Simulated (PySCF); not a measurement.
Finite-field polarisability of Ir(2+) (iridium, charge +2)

[Xe] 4f14 5d7, high-spin 4F determinant. All numbers are calculated (PySCF 2.14, a scalar-relativistic core potential, in def2-TZVPPD with the def2 core potential (60 electrons)). Frozen: 5s2 5p6. Energy changes in a uniform field (μhartree):

```tsv
axis	F (au)	HF	MP2	CCSD	CCSD(T)
x	0.0049	-100.309	-102.553	-103.426	-104.084
x	0.0098	-401.335	-410.321	-413.807	-416.440
y	0.0049	-100.309	-102.553	-103.426	-104.084
y	0.0098	-401.335	-410.321	-413.807	-416.440
z	0.0049	-100.314	-102.559	-103.433	-104.091
z	0.0098	-401.421	-410.423	-413.918	-416.555
```

(1) Derive α along x at CCSD(T) from the two fields.

(2) And the mean polarisability at each level?

Spin-orbit coupling, absent here, splits the open shell strongly.

Answers

(1) With ΔE = −αF²/2 − γF⁴/24, α = −(16 ΔE(F) − ΔE(2F))/(6F²) = 8.669 bohr³.

(2) HF 8.355, MP2 8.542, CCSD 8.615, CCSD(T) 8.669 bohr³.
